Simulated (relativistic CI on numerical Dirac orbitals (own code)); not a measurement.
## Sensitivity of the levels of Mc²⁴⁺ to α and to the nuclear radius

Calculated at this level of theory: Dirac-Coulomb-Breit CI, orbitals from a KLI potential per configuration, derivatives by finite differences, unscaled Slater integrals, QED left out (own radial code, finite nucleus).

Configurations in the expansion (outside the closed core [Xe] 4f14 5d10 6p6): 5f5.6s2, 5f4.6s2.7s, 5f3.6s2.7s2, 5f4.6s.7s2, 5f5.7s2. Levels of other configurations are missing.

With x = (α/α₀)² − 1 an excitation energy changes as ω = ω₀ + qx; K = 2q/ω₀ is the relative enhancement. Terms are leading LS components, so labels can repeat. The field-shift factor is F = δν/δ⟨r²⟩ for the transition from the lowest level.

Lowest level 5f5.6s2 4G°_5/2.

| Level | ω₀ (cm⁻¹) | q (cm⁻¹) | K | F (GHz/fm²) |
| --- | --- | --- | --- | --- |
| 5f5.6s2 6H°_7/2 | 58850.3 | 66460 | 2.26 | 48.8 |
| 5f5.6s2 6H°_5/2 | 64698.1 | 64520 | 1.99 | 49.1 |
| 5f5.6s2 4F°_3/2 | 68158.7 | 64560 | 1.89 | 49.9 |
| 5f5.6s2 6F°_1/2 | 75528.7 | 67740 | 1.79 | 53.2 |
| 5f5.6s2 6H°_9/2 | 82217.4 | 71690 | 1.74 | 56.8 |
| 5f5.6s2 2L°_15/2 | 82426.9 | 61840 | 1.5 | 51.7 |
| 5f5.6s2 4I°_11/2 | 89067.9 | 67770 | 1.52 | 56.2 |
| 5f5.6s2 4L°_13/2 | 92447.1 | 67150 | 1.45 | 56.7 |
| 5f5.6s2 6F°_7/2 | 95231.7 | 77370 | 1.62 | 62.7 |
| 5f5.6s2 4G°_9/2 | 106588.1 | 75650 | 1.42 | 64.3 |
| 5f5.6s2 4P°_5/2 | 114649.1 | 72390 | 1.26 | 64.3 |
| 5f5.6s2 4G°_11/2 | 119623.5 | 76250 | 1.27 | 67.5 |
| 5f5.6s2 4P°_3/2 | 125458.1 | 66470 | 1.06 | 63.4 |
| 5f5.6s2 6H°_9/2 | 135381.2 | 121900 | 1.8 | 95.6 |
| 5f5.6s2 6F°_5/2 | 137489.9 | 128300 | 1.87 | 99.5 |
| 5f5.6s2 4F°_3/2 | 142633.4 | 129500 | 1.82 | 101 |
| 5f5.6s2 4M°_15/2 | 143282.5 | 129800 | 1.81 | 102 |
| 5f5.6s2 6H°_11/2 | 143577.9 | 130500 | 1.82 | 102 |
| 5f5.6s2 2P°_1/2 | 145876.1 | 123800 | 1.7 | 99 |
| 5f5.6s2 2G°_7/2 | 146583.1 | 116400 | 1.59 | 95.1 |
| 5f5.6s2 6H°_13/2 | 147156.6 | 132300 | 1.8 | 104 |
| 5f5.6s2 4M°_17/2 | 151840.4 | 127000 | 1.67 | 102 |
| 5f5.6s2 4G°_7/2 | 156181.2 | 129000 | 1.65 | 104 |

At this charge energies of transitions that change n are usually good to better than 1 %, and those within a shell (Δn = 0) to a few per cent. Terms inside the open d or f shell come out 10 to 20 % too wide with unscaled integrals.
